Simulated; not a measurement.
The numbers below are computed, except where a source is named.
Species: K I. Configuration: [Ar] 4p1 (not the ground configuration). Level of theory: scalar-relativistic Kohn-Sham, SOGGA, spin-unpolarised, spherical densities, finite nucleus; Fermi nuclear charge, rms radius 3.4349 fm (a radial shooting solver on a logarithmic mesh with Libxc functionals).

Radial electron density D(r) = 4 pi r^2 rho(r):

| r (bohr) | D(r) (e/bohr) |
|---|---|
| 0.004794 | 1.148 |
| 0.005537 | 1.484 |
| 0.006394 | 1.911 |
| 0.007444 | 2.481 |
| 0.008597 | 3.159 |
| 0.009928 | 3.994 |
| 0.01156 | 5.074 |
| 0.01335 | 6.306 |
| 0.01554 | 7.843 |
| 0.01795 | 9.524 |
| 0.02073 | 11.40 |
| 0.02413 | 13.56 |
| 0.02786 | 15.67 |
| 0.03218 | 17.73 |
| 0.03746 | 19.69 |
| 0.04327 | 21.14 |
| 0.05037 | 22.05 |
| 0.05817 | 22.18 |
| 0.06718 | 21.57 |
| 0.07821 | 20.23 |
| 0.09032 | 18.60 |
| 0.1051 | 16.95 |
| 0.1214 | 15.97 |
| 0.1402 | 15.94 |
| 0.1633 | 17.09 |
| 0.1886 | 19.03 |
| 0.2178 | 21.15 |
| 0.2535 | 22.66 |
| 0.2928 | 22.59 |
| 0.3408 | 20.55 |
| 0.3936 | 17.01 |
| 0.4546 | 12.76 |
| 0.5292 | 8.695 |
| 0.6112 | 6.172 |
| 0.7058 | 5.249 |
| 0.8217 | 5.602 |
| 0.949 | 6.369 |
| 1.105 | 6.778 |
| 1.276 | 6.377 |
| 1.473 | 5.274 |
| 1.715 | 3.742 |
| 1.981 | 2.358 |
| 2.306 | 1.254 |
| 2.663 | 0.6125 |
| 3.076 | 0.2876 |
| 3.581 | 0.1566 |
| 4.136 | 0.1344 |
| 4.776 | 0.1497 |
| 5.56 | 0.1666 |
| 6.421 | 0.1667 |
| 7.475 | 0.1420 |
| 8.633 | 0.09979 |
| 9.97 | 0.05801 |
| 11.61 | 0.02714 |
| 13.4 | 0.01081 |
| 15.48 | 0.003403 |
| 18.02 | 0.0007597 |
| 20.81 | 0.0001379 |

D(r) has 4 maxima, at r = 0.0554, 0.270, 1.10, 5.98 bohr, and minima at 0.132, 0.723, 4.04 bohr, inside which lie 2.17, 10.35, 18.10 electrons.

The run behind this needed 0.08 s of wall time on one thread (processor not recorded).
